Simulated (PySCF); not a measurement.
PySCF input for Cl₄H₃NTi, SMILES [NH3]->[Ti]([Cl])([Cl])([Cl])[Cl], multiplicity 1, PBE/def2-TZVP. Geometry optimised at ωB97X-D3(BJ)/def2-SVP. The spin state was assumed, not searched.

```python
import numpy as np
from pyscf import gto, scf, dft, lo
from pyscf.data import radii
from pyscf.prop.polarizability import rks as pol

mol = gto.M(
    atom='''
    Ti   -0.00000000    0.00000000    0.02553519
    Cl    1.88241005   -1.08680995   -0.28392248
    Cl    0.00000004    0.00000001    2.20003022
    Cl   -0.00000001    2.17361990   -0.28392246
    Cl   -1.88241005   -1.08680995   -0.28392240
    N    -0.00000004   -0.00000001   -2.24020008
    H    -0.00000005   -0.95551841   -2.60028086
    H     0.82750317    0.47775919   -2.60028089
    H    -0.82750326    0.47775919   -2.60028086
    ''',
    basis='def2-TZVP',
    charge=0,
    spin=0,
    symmetry=True,
    max_memory=1600,
    verbose=4,
)
mf = dft.RKS(mol, xc='pbe').density_fit(auxbasis='def2-universal-jkfit')
mf.grids.level = 3
mf.conv_tol = 1e-10
mf.max_cycle = 100
mf.kernel()
mf.analyze()

dm = mf.make_rdm1()
dma, dmb = (dm[0], dm[1]) if dm.ndim == 3 else (dm / 2, dm / 2)
S, Zs, sl = mol.intor('int1e_ovlp'), mol.atom_charges(), mol.aoslice_by_atom()[:, 2:]
def atom_sum(d, blocks=sl):
    return np.array([d[p0:p1].sum() for p0, p1 in blocks])
pop = {'Mulliken': (atom_sum(np.diag(dma @ S)), atom_sum(np.diag(dmb @ S)))}
for name, c in (('lowdin', lo.orth_ao(mol, 'lowdin', pre_orth_ao=None)), ('meta_lowdin', lo.orth_ao(mol, 'meta_lowdin'))):
    c = S @ c
    pop[name] = (atom_sum(np.diag(c.T @ dma @ c)), atom_sum(np.diag(c.T @ dmb @ c)))
orbo = mf.mo_coeff[:, mf.mo_occ > 0]
c = S @ lo.vec_lowdin(lo.iao.iao(mol, orbo), S)
ref = lo.iao.reference_mol(mol).aoslice_by_atom()[:, 2:]
pop['IAO'] = (atom_sum(np.diag(c.T @ dma @ c), ref), atom_sum(np.diag(c.T @ dmb @ c), ref))
for name, (a, b) in pop.items():
    print(name, 'charges', (Zs - a - b).round(4), 'spin', (a - b).round(4))
PS, RS = (dma + dmb) @ S, (dma - dmb) @ S
mayer = np.array([[(PS[a:b, c:d] * PS[c:d, a:b].T + RS[a:b, c:d] * RS[c:d, a:b].T).sum() for c, d in sl] for a, b in sl])
c = S @ lo.orth_ao(mol, 'lowdin', pre_orth_ao=None)
wa, wb = c.T @ dma @ c, c.T @ dmb @ c
wiberg = np.array([[2 * (wa[a:b, e:f]**2 + wb[a:b, e:f]**2).sum() for e, f in sl] for a, b in sl])
for i in range(mol.natm):
    for j in range(i):
        if max(mayer[i, j], wiberg[i, j]) > 0.1:
            print(f'bond order {mol.atom_symbol(j)}{j + 1}-{mol.atom_symbol(i)}{i + 1}: Mayer {mayer[i, j]:.3f}, Wiberg (Lowdin) {wiberg[i, j]:.3f}')
# multipoles about the centre of nuclear charge
Zn = np.array([gto.charge(mol.atom_pure_symbol(i)) for i in range(mol.natm)])
O = Zn @ mol.atom_coords() / Zn.sum()
R = mol.atom_coords() - O
with mol.with_common_orig(O):
    r, rr = mol.intor('int1e_r'), mol.intor('int1e_rr').reshape(3, 3, mol.nao, mol.nao)
dip = (Zs @ R - np.einsum('xij,ij->x', r, dma + dmb)) * 2.541746473
q2 = np.einsum('a,ax,ay->xy', Zs, R, R) - np.einsum('xyij,ij->xy', rr, dma + dmb)
quad = (1.5 * q2 - 0.5 * np.trace(q2) * np.eye(3)) * 1.3450342
print('dipole / D', dip.round(4), 'traceless quadrupole (Buckingham) / D A', quad.round(4))
# charges fitted to the electrostatic potential on shells of 1.4 to 2.0 van der Waals radii
rv = radii.VDW[Zn]
leb = dft.LebedevGrid.MakeAngularGrid(50)[:, :3]
pts = np.vstack([p for s in (1.4, 1.6, 1.8, 2.0) for i in range(mol.natm) for p in [mol.atom_coord(i) + s * rv[i] * leb]
                 for p in [p[(np.linalg.norm(p[:, None] - mol.atom_coords(), axis=2) >= s * rv - 1e-6).all(1)]]])
A = 1 / np.linalg.norm(pts[:, None] - mol.atom_coords(), axis=2)
V = A @ Zs - np.hstack([np.einsum('gij,ij->g', mol.intor('int1e_grids', grids=p), dma + dmb) for p in np.array_split(pts, 40)])
n = mol.natm
esp = np.linalg.solve(np.block([[A.T @ A, np.ones((n, 1))], [np.ones((1, n)), np.zeros((1, 1))]]), np.r_[A.T @ V, mol.charge])[:n]
print('ESP charges', esp.round(4))
p = pol.Polarizability(mf)
p.max_cycle_cphf = 60
try:
    alpha = p.polarizability()
except RuntimeError as err:
    print('polarisability failed:', err)
```

Output:

```
PySCF version 2.14.0

[INPUT] verbose = 4
[INPUT] num. atoms = 9
[INPUT] num. electrons = 100
[INPUT] charge = 0
[INPUT] spin (= nelec alpha-beta = 2S) = 0
[INPUT] symmetry True subgroup None
[INPUT] Mole.unit = angstrom
[INPUT] Symbol           X                Y                Z      unit          X                Y                Z       unit  Magmom
[INPUT]  1 Ti     0.000000000000   0.000000000000   0.025535190000 AA    0.000000000000   0.000000000000   0.048254515639 Bohr   0.0
[INPUT]  2 Cl     1.882410050000  -1.086809950000  -0.283922480000 AA    3.557239448629  -2.053773154952  -0.536535727807 Bohr   0.0
[INPUT]  3 Cl     0.000000040000   0.000000010000   2.200030220000 AA    0.000000075589   0.000000018897   4.157454581567 Bohr   0.0
[INPUT]  4 Cl    -0.000000010000   2.173619900000  -0.283922460000 AA   -0.000000018897   4.107546309904  -0.536535690013 Bohr   0.0
[INPUT]  5 Cl    -1.882410050000  -1.086809950000  -0.283922400000 AA   -3.557239448629  -2.053773154952  -0.536535576629 Bohr   0.0
[INPUT]  6 N     -0.000000040000  -0.000000010000  -2.240200080000 AA   -0.000000075589  -0.000000018897  -4.233364615429 Bohr   0.0
[INPUT]  7 H     -0.000000050000  -0.955518410000  -2.600280860000 AA   -0.000000094486  -1.805668101880  -4.913818672349 Bohr   0.0
[INPUT]  8 H      0.827503170000   0.477759190000  -2.600280890000 AA    1.563754358509   0.902834022594  -4.913818729040 Bohr   0.0
[INPUT]  9 H     -0.827503260000   0.477759190000  -2.600280860000 AA   -1.563754528585   0.902834022594  -4.913818672349 Bohr   0.0

nuclear repulsion = 791.913101291675
point group symmetry = C3v, use subgroup Cs
symmetry origin: [ 1.70075356e-09  1.32280825e-09 -5.66917864e-10]
symmetry axis x: [8.66025405e-01 4.99999998e-01 5.75643118e-09]
symmetry axis y: [-2.46918132e-09 -7.23611488e-09  1.00000000e+00]
symmetry axis z: [ 4.99999998e-01 -8.66025405e-01 -5.03206866e-09]
num. orbitals of irrep A' = 149
num. orbitals of irrep A" = 93
number of shells = 90
number of NR pGTOs = 414
number of NR cGTOs = 242
basis = def2-TZVP
ecp = {}


******** <class 'pyscf.df.df_jk.DFSymAdaptedRKS'> ********
method = DFSymAdaptedRKS
initial guess = minao
damping factor = 0
level_shift factor = 0
DIIS = <class 'pyscf.scf.diis.CDIIS'>
diis_start_cycle = 1
diis_space = 8
diis_damp = 0
SCF conv_tol = 1e-10
SCF conv_tol_grad = None
SCF max_cycles = 100
direct_scf = False
XC library pyscf.dft.libxc version 7.1.2
    S. Lehtola, C. Steigemann, M. J. T. Oliveira, and M. A. L. Marques,  SoftwareX 7, 1–5 (2018)
XC functionals = pbe
    J. P. Perdew, K. Burke, and M. Ernzerhof,  Phys. Rev. Lett. 77, 3865 (1996)
    J. P. Perdew, K. Burke, and M. Ernzerhof,  Phys. Rev. Lett. 78, 1396 (1997)
    J. P. Perdew, K. Burke, and M. Ernzerhof,  Phys. Rev. Lett. 77, 3865 (1996)
    J. P. Perdew, K. Burke, and M. Ernzerhof,  Phys. Rev. Lett. 78, 1396 (1997)
radial grids:
    Treutler-Ahlrichs [JCP 102, 346 (1995); DOI:10.1063/1.469408] (M4) radial grids

becke partition: Becke, JCP 88, 2547 (1988); DOI:10.1063/1.454033
pruning grids: <function nwchem_prune>
grids dens level: 3
symmetrized grids: True
atomic radii adjust function: <function treutler_atomic_radii_adjust>
small_rho_cutoff = 0
Freeze 0 electrons in irreps []
    100 free electrons in irreps A' A"
Set gradient conv threshold to 1e-05
Initial guess from minao.
tot grids = 139752
init E= -2746.39778063339
HOMO (A') = -0.34166591493304  LUMO (A') = -0.186730114385058  gap/eV = 4.21602
cycle= 1 E= -2746.05735156684  delta_E= 0.34  |g|= 0.719  |ddm|= 2.68
HOMO (A') = -0.216607961489055  LUMO (A') = -0.19927268887083  gap/eV = 0.47172
cycle= 2 E= -2739.28576232678  delta_E= 6.77  |g|= 6.92  |ddm|= 2.61
HOMO (A') = -0.21557158620536  LUMO (A") = -0.117079857768864  gap/eV = 2.68010
cycle= 3 E= -2746.05833378868  delta_E= -6.77  |g|= 0.74  |ddm|=  2.2
HOMO (A") = -0.253954310861307  LUMO (A') = -0.156968479432902  gap/eV = 2.63912
cycle= 4 E= -2746.13099241005  delta_E= -0.0727  |g|= 0.454  |ddm|= 0.729
HOMO (A') = -0.272742456631278  LUMO (A') = -0.151846839952851  gap/eV = 3.28974
cycle= 5 E= -2746.17918307888  delta_E= -0.0482  |g|= 0.0353  |ddm|= 0.295
HOMO (A") = -0.27040671801509  LUMO (A') = -0.148804663184335  gap/eV = 3.30896
cycle= 6 E= -2746.17909114291  delta_E= 9.19e-05  |g|= 0.0316  |ddm|= 0.0431
HOMO (A') = -0.272294441900315  LUMO (A') = -0.150966868085255  gap/eV = 3.30149
cycle= 7 E= -2746.17933853648  delta_E= -0.000247  |g|= 0.0129  |ddm|= 0.0319
HOMO (A") = -0.272302972819697  LUMO (A') = -0.150571480831503  gap/eV = 3.31248
cycle= 8 E= -2746.17937560165  delta_E= -3.71e-05  |g|= 0.00131  |ddm|= 0.00783
HOMO (A") = -0.272314711606319  LUMO (A') = -0.150606303019107  gap/eV = 3.31185
cycle= 9 E= -2746.17937598153  delta_E= -3.8e-07  |g|= 0.000501  |ddm|= 0.00106
HOMO (A") = -0.272293707355103  LUMO (A') = -0.150557201484289  gap/eV = 3.31262
cycle= 10 E= -2746.17937602666  delta_E= -4.51e-08  |g|= 0.000206  |ddm|= 0.000385
[...]
pop of  1 Cl 4pz          0.00054
pop of  1 Cl 5px          0.00018
pop of  1 Cl 5py          0.00013
pop of  1 Cl 5pz          0.00013
pop of  1 Cl 6px          0.00005
pop of  1 Cl 6py          0.00009
pop of  1 Cl 6pz          0.00009
pop of  1 Cl 3dxy         0.00418
pop of  1 Cl 3dyz         0.00091
pop of  1 Cl 3dz^2        0.00180
pop of  1 Cl 3dxz         0.00257
pop of  1 Cl 3dx2-y2      0.00342
pop of  1 Cl 4dxy         0.00025
pop of  1 Cl 4dyz         0.00008
pop of  1 Cl 4dz^2        0.00012
pop of  1 Cl 4dxz         0.00020
pop of  1 Cl 4dx2-y2      0.00028
pop of  1 Cl 4f-3         0.00015
pop of  1 Cl 4f-2         0.00008
pop of  1 Cl 4f-1         0.00004
pop of  1 Cl 4f+0         0.00006
pop of  1 Cl 4f+1         0.00009
pop of  1 Cl 4f+2         0.00003
pop of  1 Cl 4f+3         0.00014
pop of  2 Cl 1s           1.99999
pop of  2 Cl 2s           1.99963
pop of  2 Cl 3s           1.91019
pop of  2 Cl 4s           0.00201
pop of  2 Cl 5s           0.00021
pop of  2 Cl 2px          1.99989
pop of  2 Cl 2py          1.99989
pop of  2 Cl 2pz          1.99988
pop of  2 Cl 3px          1.81576
pop of  2 Cl 3py          1.81576
pop of  2 Cl 3pz          1.71618
pop of  2 Cl 4px          0.00036
pop of  2 Cl 4py          0.00036
pop of  2 Cl 4pz          0.00083
pop of  2 Cl 5px          0.00009
pop of  2 Cl 5py          0.00009
pop of  2 Cl 5pz          0.00034
pop of  2 Cl 6px          0.00005
pop of  2 Cl 6py          0.00005
pop of  2 Cl 6pz          0.00003
pop of  2 Cl 3dxy         0.00016
pop of  2 Cl 3dyz         0.00314
pop of  2 Cl 3dz^2        0.00612
pop of  2 Cl 3dxz         0.00314
pop of  2 Cl 3dx2-y2      0.00016
pop of  2 Cl 4dxy         0.00002
pop of  2 Cl 4dyz         0.00021
pop of  2 Cl 4dz^2        0.00038
pop of  2 Cl 4dxz         0.00021
pop of  2 Cl 4dx2-y2      0.00002
pop of  2 Cl 4f-3         0.00000
pop of  2 Cl 4f-2         0.00001
pop of  2 Cl 4f-1         0.00017
pop of  2 Cl 4f+0         0.00024
pop of  2 Cl 4f+1         0.00017
pop of  2 Cl 4f+2         0.00001
pop of  2 Cl 4f+3         0.00000
pop of  3 Cl 1s           1.99999
pop of  3 Cl 2s           1.99963
pop of  3 Cl 3s           1.91406
pop of  3 Cl 4s           0.00132
pop of  3 Cl 5s           0.00021
pop of  3 Cl 2px          1.99989
pop of  3 Cl 2py          1.99988
pop of  3 Cl 2pz          1.99989
pop of  3 Cl 3px          1.84594
pop of  3 Cl 3py          1.68307
pop of  3 Cl 3pz          1.85759
pop of  3 Cl 4px          0.00076
pop of  3 Cl 4py          0.00062
pop of  3 Cl 4pz          0.00054
pop of  3 Cl 5px          0.00011
pop of  3 Cl 5py          0.00021
pop of  3 Cl 5pz          0.00013
pop of  3 Cl 6px          0.00011
pop of  3 Cl 6py          0.00003
pop of  3 Cl 6pz          0.00009
pop of  3 Cl 3dxy         0.00305
pop of  3 Cl 3dyz         0.00340
pop of  3 Cl 3dz^2        0.00180
pop of  3 Cl 3dxz         0.00008
pop of  3 Cl 3dx2-y2      0.00455
pop of  3 Cl 4dxy         0.00029
pop of  3 Cl 4dyz         0.00026
pop of  3 Cl 4dz^2        0.00012
pop of  3 Cl 4dxz         0.00001
pop of  3 Cl 4dx2-y2      0.00024
pop of  3 Cl 4f-3         0.00015
pop of  3 Cl 4f-2         0.00001
pop of  3 Cl 4f-1         0.00011
pop of  3 Cl 4f+0         0.00006
pop of  3 Cl 4f+1         0.00001
pop of  3 Cl 4f+2         0.00011
pop of  3 Cl 4f+3         0.00014
pop of  4 Cl 1s           1.99999
pop of  4 Cl 2s           1.99963
pop of  4 Cl 3s           1.91406
pop of  4 Cl 4s           0.00132
pop of  4 Cl 5s           0.00021
pop of  4 Cl 2px          1.99988
pop of  4 Cl 2py          1.99988
pop of  4 Cl 2pz          1.99989
pop of  4 Cl 3px          1.72379
pop of  4 Cl 3py          1.80522
pop of  4 Cl 3pz          1.85759
pop of  4 Cl 4px          0.00065
pop of  4 Cl 4py          0.00072
pop of  4 Cl 4pz          0.00054
pop of  4 Cl 5px          0.00018
pop of  4 Cl 5py          0.00013
pop of  4 Cl 5pz          0.00013
pop of  4 Cl 6px          0.00005
pop of  4 Cl 6py          0.00009
pop of  4 Cl 6pz          0.00009
pop of  4 Cl 3dxy         0.00418
pop of  4 Cl 3dyz         0.00091
pop of  4 Cl 3dz^2        0.00180
pop of  4 Cl 3dxz         0.00257
pop of  4 Cl 3dx2-y2      0.00342
pop of  4 Cl 4dxy         0.00025
pop of  4 Cl 4dyz         0.00008
pop of  4 Cl 4dz^2        0.00012
pop of  4 Cl 4dxz         0.00020
pop of  4 Cl 4dx2-y2      0.00028
pop of  4 Cl 4f-3         0.00015
pop of  4 Cl 4f-2         0.00008
pop of  4 Cl 4f-1         0.00004
pop of  4 Cl 4f+0         0.00006
pop of  4 Cl 4f+1         0.00009
pop of  4 Cl 4f+2         0.00003
pop of  4 Cl 4f+3         0.00014
pop of  5 N 1s            1.99989
pop of  5 N 2s            1.36877
pop of  5 N 3s            0.00323
pop of  5 N 4s            0.00166
pop of  5 N 5s            0.00014
pop of  5 N 2px           1.26442
pop of  5 N 2py           1.26442
pop of  5 N 2pz           1.62053
pop of  5 N 3px           0.00147
pop of  5 N 3py           0.00147
pop of  5 N 3pz           0.01136
pop of  5 N 4px           0.00032
pop of  5 N 4py           0.00032
pop of  5 N 4pz           0.00060
pop of  5 N 3dxy          0.00093
pop of  5 N 3dyz          0.00195
pop of  5 N 3dz^2         0.00070
pop of  5 N 3dxz          0.00195
pop of  5 N 3dx2-y2       0.00093
pop of  5 N 4dxy          0.00004
pop of  5 N 4dyz          0.00006
pop of  5 N 4dz^2         0.00007
pop of  5 N 4dxz          0.00006
pop of  5 N 4dx2-y2       0.00004
pop of  5 N 4f-3          0.00088
pop of  5 N 4f-2          0.00004
pop of  5 N 4f-1          0.00005
pop of  5 N 4f+0          0.00056
pop of  5 N 4f+1          0.00005
pop of  5 N 4f+2          0.00004
pop of  5 N 4f+3          0.00000
pop of  6 H 1s            0.73461
pop of  6 H 2s            0.00531
pop of  6 H 3s            0.00449
pop of  6 H 2px           0.00013
pop of  6 H 2py           0.00071
pop of  6 H 2pz           0.00094
pop of  7 H 1s            0.73461
pop of  7 H 2s            0.00531
pop of  7 H 3s            0.00449
pop of  7 H 2px           0.00056
pop of  7 H 2py           0.00027
pop of  7 H 2pz           0.00094
pop of  8 H 1s            0.73461
pop of  8 H 2s            0.00531
pop of  8 H 3s            0.00449
pop of  8 H 2px           0.00056
pop of  8 H 2py           0.00027
pop of  8 H 2pz           0.00094
 [note: PySCF takes these on meta-Lowdin orbitals]
 ** Mulliken atomic charges  **
charge of    0Ti =      1.01664
charge of    1Cl =     -0.31846
charge of    2Cl =     -0.27573
charge of    3Cl =     -0.31846
charge of    4Cl =     -0.31846
charge of    5N =     -0.54696
charge of    6H =      0.25381
charge of    7H =      0.25381
charge of    8H =      0.25381
Dipole moment(X, Y, Z, Debye):  0.00001,  0.00001, -4.83020
Mulliken charges [ 0.8337 -0.2896 -0.2057 -0.2896 -0.2896 -0.568   0.2696  0.2696  0.2696] spin [0. 0. 0. 0. 0. 0. 0. 0. 0.]
lowdin charges [-1.0335  0.1741  0.2156  0.1741  0.1741 -0.1909  0.1622  0.1622  0.1622] spin [0. 0. 0. 0. 0. 0. 0. 0. 0.]
meta_lowdin charges [ 1.0166 -0.3185 -0.2757 -0.3185 -0.3185 -0.547   0.2538  0.2538  0.2538] spin [0. 0. 0. 0. 0. 0. 0. 0. 0.]
IAO charges [ 1.0372 -0.3188 -0.2749 -0.3188 -0.3188 -0.667   0.2871  0.2871  0.2871] spin [0. 0. 0. 0. 0. 0. 0. 0. 0.]
bond order Ti1-Cl2: Mayer 1.138, Wiberg (Lowdin) 1.788
bond order Ti1-Cl3: Mayer 1.278, Wiberg (Lowdin) 1.879
bond order Ti1-Cl4: Mayer 1.138, Wiberg (Lowdin) 1.788
bond order Ti1-Cl5: Mayer 1.138, Wiberg (Lowdin) 1.788
bond order Ti1-N6: Mayer 0.382, Wiberg (Lowdin) 0.584
bond order N6-H7: Mayer 0.904, Wiberg (Lowdin) 0.963
bond order N6-H8: Mayer 0.904, Wiberg (Lowdin) 0.963
bond order N6-H9: Mayer 0.904, Wiberg (Lowdin) 0.963
dipole / D [ 0.      0.     -4.8302] traceless quadrupole (Buckingham) / D A [[-6.32010e+00  1.00000e-04  0.00000e+00]
 [ 1.00000e-04 -6.32010e+00  0.00000e+00]
 [ 0.00000e+00  0.00000e+00  1.26402e+01]]
ESP charges [ 0.3441 -0.1291 -0.1418 -0.13   -0.1291 -0.9837  0.3889  0.3904  0.3904]
Isotropic polarizability 103.542347066
Polarizability anisotropy 5.64239082724
```

The run converged.

Cost: about 2.7 core-minutes (a rough figure).
